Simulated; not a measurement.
All-electron atom: the ytterbium ion Yb+ in [Xe] 4f14 6s1. Calculated with a radial shooting solver on a logarithmic mesh with Libxc functionals: Dirac Kohn-Sham, PBE, spin-unpolarised, spherical densities, finite nucleus; Fermi nuclear charge, rms radius 5.3108 fm.

Normalised radial functions P(r) = r R(r) (large component), r in bohr:

| r | 4d5/2 | 6s1/2 |
|---|---|---|
| 0.0007198 | 0.0000 | 0.0125 |
| 0.0009755 | 0.0000 | 0.0159 |
| 0.001333 | 0.0000 | 0.0202 |
| 0.001806 | 0.0000 | 0.0252 |
| 0.002467 | 0.0001 | 0.0313 |
| 0.003344 | 0.0003 | 0.0377 |
| 0.004532 | 0.0007 | 0.0442 |
| 0.006192 | 0.0017 | 0.0497 |
| 0.008391 | 0.0039 | 0.0522 |
| 0.01137 | 0.0089 | 0.0489 |
| 0.01554 | 0.0203 | 0.0363 |
| 0.02106 | 0.0440 | 0.0121 |
| 0.02877 | 0.0933 | -0.0239 |
| 0.03899 | 0.1829 | -0.0613 |
| 0.05284 | 0.3318 | -0.0819 |
| 0.07218 | 0.5470 | -0.0601 |
| 0.09783 | 0.7643 | 0.0119 |
| 0.1326 | 0.8481 | 0.0962 |
| 0.1811 | 0.5894 | 0.1082 |
| 0.2455 | -0.0847 | -0.0038 |
| 0.3354 | -0.9519 | -0.1503 |
| 0.4545 | -1.4541 | -0.1376 |
| 0.616 | -1.3274 | 0.0680 |
| 0.8415 | -0.7958 | 0.2672 |
| 1.14 | -0.3226 | 0.2236 |
| 1.558 | -0.0795 | -0.0757 |
| 2.112 | -0.0115 | -0.4192 |
| 2.862 | -0.0008 | -0.6000 |
| 3.91 | 0.0000 | -0.5322 |
| 5.299 | 0.0000 | -0.3090 |
| 7.181 | 0.0000 | -0.1105 |
| 9.81 | 0.0000 | -0.0199 |

4d5/2: eigenvalue -180.63 eV, 1 radial node at r = 0.238 bohr, <r> = 0.565 bohr, 90 % of the charge inside 0.850 bohr. 6s1/2: eigenvalue -9.274 eV, 5 radial nodes at r = 0.0236, 0.0939, 0.244, 0.566, 1.46 bohr, <r> = 3.55 bohr, 90 % of the charge inside 5.19 bohr.

Cost: the run behind this needed 0.2 s of wall time on one thread (processor not recorded).
